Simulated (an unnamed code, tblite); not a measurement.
Forces on `CCCCCCCCCCCCCCCC[Si](Cl)(Cl)Cl` at its PBE-D4/def2-SVP geometry. Total charge 0; singlet.

The xTB rows come from tblite. Single mean-field runs in def2-TZVP are fitted with def2-universal-jkfit.

GFN2-xTB (tblite), largest force 1.40 eV/Å:

```xyz
53
positions Å, forces eV/Å
C    -2.562   -7.211    0.288    0.482   -0.247    0.072
C    -3.683   -6.170    0.325   -0.663   -0.055   -0.255
C    -3.288   -4.866    1.026    0.796    0.088    0.358
C    -4.404   -3.816    1.053   -0.517   -0.144   -0.423
C    -4.070   -2.541    1.844   -0.231    0.125    0.352
C    -2.845   -1.751    1.357    0.614    0.032    0.275
C    -2.945   -1.248   -0.088   -0.628    0.009   -0.306
C    -1.731   -0.441   -0.570    0.487   -0.200   -0.384
C    -1.521    0.897    0.153   -0.301    0.069    0.575
C    -0.425    1.786   -0.452   -0.093    0.497   -0.453
C     0.992    1.206   -0.357    0.088   -0.502    0.449
C     2.091    2.095   -0.959    0.233   -0.030   -0.635
C     2.355    3.397   -0.190   -0.243    0.041    0.640
C     3.443    4.292   -0.800   -0.023    0.520   -0.444
C     4.854    3.693   -0.751    0.183   -0.642    0.228
C     5.943    4.560   -1.406    0.207   -0.201   -0.645
Si    6.394    6.160   -0.539    0.133    1.142    0.795
Cl    8.193    6.864   -1.288   -0.544   -0.205    0.233
Cl    6.610    5.829    1.497   -0.058    0.135   -0.658
Cl    4.984    7.660   -0.796    0.478   -0.456    0.080
H    -2.879   -8.142   -0.224    0.085    0.622    0.296
H    -1.669   -6.823   -0.247   -0.590   -0.165    0.304
H    -2.235   -7.487    1.313   -0.265    0.218   -0.592
H    -4.577   -6.600    0.831    0.531    0.181   -0.175
H    -4.014   -5.939   -0.713    0.285   -0.105    0.502
H    -2.969   -5.091    2.070   -0.277    0.079   -0.532
H    -2.386   -4.448    0.524   -0.560   -0.204    0.172
H    -5.318   -4.275    1.493    0.505    0.228   -0.111
H    -4.683   -3.554    0.008    0.242   -0.079    0.553
H    -3.916   -2.813    2.912    0.023    0.092   -0.577
H    -4.958   -1.869    1.830    0.456   -0.360   -0.113
H    -2.695   -0.888    2.042   -0.198   -0.396   -0.383
H    -1.926   -2.372    1.462   -0.555    0.251   -0.109
H    -3.865   -0.629   -0.196    0.530   -0.257    0.131
H    -3.085   -2.114   -0.770    0.193    0.419    0.391
H    -0.819   -1.072   -0.473   -0.500    0.347    0.074
H    -1.842   -0.239   -1.659   -0.052   -0.064    0.581
H    -2.483    1.457    0.146    0.513   -0.267   -0.109
H    -1.287    0.717    1.226   -0.025    0.030   -0.615
H    -0.455    2.777    0.051    0.032   -0.580   -0.153
H    -0.663    1.985   -1.523    0.131   -0.203    0.552
H     1.019    0.219   -0.867   -0.035    0.574    0.150
H     1.232    0.998    0.712   -0.132    0.221   -0.555
H     1.826    2.342   -2.013    0.051   -0.086    0.599
H     3.030    1.503   -1.017   -0.503    0.288    0.162
H     1.415    3.985   -0.124    0.497   -0.299   -0.163
H     2.629    3.151    0.862   -0.054    0.085   -0.603
H     3.440    5.271   -0.274    0.044   -0.575   -0.147
H     3.181    4.524   -1.858    0.139   -0.247    0.538
H     5.132    3.493    0.308   -0.159    0.202   -0.553
H     4.858    2.703   -1.256   -0.075    0.552    0.169
H     6.904    4.005   -1.469   -0.673   -0.045   -0.050
H     5.672    4.831   -2.451   -0.005   -0.435    0.517
```

PBE-D4/def2-TZVP (unnamed code), largest force 0.31 eV/Å:

```
C 0.206 -0.140 0.015
C -0.295 -0.007 -0.108
C 0.288 0.043 0.120
C -0.240 -0.071 -0.170
C -0.129 0.066 0.197
C 0.254 0.061 0.140
C -0.238 -0.047 -0.142
C 0.202 -0.082 -0.181
C -0.144 0.039 0.243
C -0.032 0.252 -0.133
C 0.028 -0.254 0.129
C 0.156 -0.046 -0.234
C -0.147 0.045 0.237
C -0.025 0.248 -0.135
C 0.041 -0.272 0.136
C 0.132 0.054 -0.190
Si -0.015 0.070 0.060
Cl -0.222 -0.075 0.104
Cl -0.020 0.069 -0.255
Cl 0.207 -0.170 0.034
H 0.068 0.261 0.136
H -0.245 -0.093 0.137
H -0.098 0.080 -0.268
H 0.237 0.106 -0.116
H 0.101 -0.055 0.257
H -0.090 0.047 -0.252
H -0.230 -0.103 0.117
H 0.230 0.112 -0.091
H 0.088 -0.057 0.267
H -0.024 0.060 -0.269
H 0.222 -0.170 -0.014
H -0.054 -0.213 -0.176
H -0.243 0.142 -0.037
H 0.233 -0.139 0.036
H 0.046 0.213 0.175
H -0.236 0.162 -0.010
H 0.011 -0.041 0.268
H 0.235 -0.134 -0.015
H -0.048 0.039 -0.281
H 0.008 -0.262 -0.113
H 0.059 -0.066 0.260
H -0.010 0.259 0.114
H -0.060 0.067 -0.260
H 0.052 -0.053 0.264
H -0.243 0.146 0.034
H 0.246 -0.147 -0.034
H -0.054 0.053 -0.263
H 0.005 -0.265 -0.111
H 0.063 -0.074 0.260
H -0.084 0.046 -0.274
H -0.002 0.266 0.113
H -0.246 0.113 0.022
H 0.058 -0.079 0.261
```

r2SCAN-D4/def2-TZVP (unnamed code), largest force 0.54 eV/Å:

```
C 0.312 -0.211 0.023
C -0.443 -0.022 -0.166
C 0.443 0.067 0.183
C -0.366 -0.099 -0.259
C -0.200 0.102 0.297
C 0.388 0.087 0.217
C -0.368 -0.074 -0.219
C 0.313 -0.128 -0.281
C -0.221 0.061 0.378
C -0.051 0.389 -0.211
C 0.042 -0.389 0.204
C 0.237 -0.071 -0.368
C -0.230 0.067 0.373
C -0.042 0.376 -0.212
C 0.049 -0.454 0.202
C 0.240 0.185 -0.236
Si -0.008 0.104 0.089
Cl -0.447 -0.164 0.196
Cl -0.046 0.112 -0.507
Cl 0.386 -0.347 0.060
H 0.124 0.463 0.242
H -0.437 -0.162 0.247
H -0.175 0.147 -0.475
H 0.417 0.191 -0.206
H 0.173 -0.094 0.458
H -0.155 0.089 -0.446
H -0.407 -0.181 0.201
H 0.413 0.198 -0.166
H 0.146 -0.107 0.469
H -0.045 0.106 -0.481
H 0.396 -0.300 -0.023
H -0.099 -0.379 -0.314
H -0.418 0.257 -0.060
H 0.406 -0.253 0.063
H 0.088 0.374 0.312
H -0.418 0.280 -0.014
H 0.027 -0.074 0.478
H 0.419 -0.243 -0.023
H -0.079 0.071 -0.495
H 0.013 -0.468 -0.201
H 0.106 -0.111 0.461
H -0.016 0.464 0.201
H -0.106 0.113 -0.459
H 0.096 -0.095 0.465
H -0.436 0.261 0.060
H 0.439 -0.261 -0.062
H -0.098 0.095 -0.465
H 0.008 -0.463 -0.195
H 0.114 -0.124 0.454
H -0.142 0.087 -0.477
H -0.007 0.472 0.205
H -0.434 0.203 0.034
H 0.102 -0.145 0.451
```

Wall-clock times with 53 atoms in the input: PBE-D4/def2-TZVP single point in the unnamed code, 8.5 s on one NVIDIA H100 GPU, with 2 threads; r2SCAN-D4/def2-TZVP single point in the unnamed code, 9 s on one NVIDIA H100 GPU, with 2 threads. They ran on 2 threads of AMD EPYC 7R13, plus one NVIDIA H100 GPU. The hosts and some GPUs were shared, and the unnamed code was a development build.
